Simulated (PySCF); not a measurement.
C₂H₉NOSi₂. Atoms are numbered in the order given.

```xyz
15

Si    -2.6859    -0.1715     0.9372
N     -1.7036     0.6937    -0.2181
C     -0.5832     0.4624    -0.7589
C      0.3051    -0.7533    -0.5736
O      1.6425    -0.4890    -0.9258
Si     2.7149     0.3069     0.0825
H     -2.0767    -1.3935     1.5672
H     -3.9259    -0.5881     0.2213
H     -3.0359     0.7870     2.0226
H     -0.1647     1.1890    -1.4917
H      0.2102    -1.1450     0.4598
H     -0.0691    -1.5485    -1.2475
H      2.2636     1.7055     0.3615
H      2.8264    -0.4183     1.3865
H      4.0191     0.3186    -0.6272
```

The structure is a stationary point at r2SCAN-D4/def2-SVP. The structure was generated by enumeration; whether it is a known compound was not checked. One conformer was computed; it need not be the lowest.

Method: PBE0/def2-TZVP (PySCF).

ESP charges are fitted to the potential on shells at 1.4 to 2.0 van der Waals radii. Atomic charges (e):

```
atom  ESP fit  Mulliken    IAO  meta-Löwdin  Löwdin
----  -------  --------  -----  -----------  ------
Si1      0.39      0.22   0.73         0.58    0.18
N2      -0.59     -0.27  -0.54        -0.47   -0.01
C3       0.41     -0.06   0.06         0.08   -0.24
C4      -0.08     -0.02  -0.09        -0.03   -0.34
O5      -0.37     -0.36  -0.64        -0.61    0.06
Si6      0.38      0.28   0.86         0.72    0.17
H7      -0.12     -0.05  -0.16        -0.13   -0.05
H8      -0.06     -0.02  -0.12        -0.09   -0.03
H9      -0.05     -0.02  -0.12        -0.09   -0.04
H10      0.03      0.12   0.14         0.11    0.14
H11      0.12      0.12   0.14         0.11    0.13
H12      0.12      0.13   0.17         0.14    0.15
H13     -0.07     -0.03  -0.15        -0.11   -0.04
H14     -0.07     -0.03  -0.15        -0.11   -0.04
H15     -0.05     -0.02  -0.12        -0.09   -0.04
```

Computed Mayer and Wiberg (Löwdin basis) orders of the bonds:
| bond | Mayer | Wiberg |
|---|---|---|
| Si1–N2 | 1.13 | 1.38 |
| N2–C3 | 1.96 | 2.35 |
| C3–C4 | 0.97 | 1.24 |
| C4–O5 | 0.98 | 1.51 |
| O5–Si6 | 1.13 | 1.53 |
| Si1–H7 | 0.92 | 0.95 |
| Si1–H8 | 0.95 | 0.96 |
| Si1–H9 | 0.95 | 0.96 |
| C3–H10 | 0.94 | 0.84 |
| C4–H11 | 0.95 | 0.85 |
| C4–H12 | 0.92 | 0.85 |
| Si6–H13 | 0.94 | 0.96 |
| Si6–H14 | 0.94 | 0.96 |
| Si6–H15 | 0.96 | 0.97 |
